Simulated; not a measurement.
Consider the redistribution: `[CH3][AlH][SiH2]Cl` + `NB(F)Cl` → `NB(F)[SiH2]Cl` + `[CH3][AlH][Cl]`.

Computed with an electronic-structure code on PBE0-D4/def2-TZVP structures; ΔE is electronic, products minus reactants. CCSD(T)/CBS is the MP2 limit (def2-TZVPP, def2-QZVPP) plus CCSD(T) − MP2 in def2-TZVPP, frozen cores. DFT in def2-TZVPP. One conformer a species, not always the lowest.

```json
{"level": "PBE-D4", "ΔE (eV)": "-0.68"}
{"level": "ωB97M-V", "ΔE (eV)": "-0.80"}
{"level": "MP2/def2-TZVPP", "ΔE (eV)": "-0.79"}
{"level": "HF/def2-QZVPP", "ΔE (eV)": "-0.80"}
```

Question: What does CCSD(T)/CBS give? (An estimate is asked.)

Answer: Computed: -0.79 eV. The listed levels differ from it by 0.11, -0.01, 0.00, -0.01 eV.

Largest T1 diagnostic among the species: 0.012.

CCSD(T)/CBS has its own doubt, a few kJ/mol and more with outer-core shells, so smaller differences from it don't rank the levels.

Wall-clock times of runs on species here: PBE0-D4/def2-TZVP vibrational analysis (3 runs), 58 s to 5.8 min each. They ran on 2 threads of AMD EPYC (where recorded). Some shared hosts; development build.
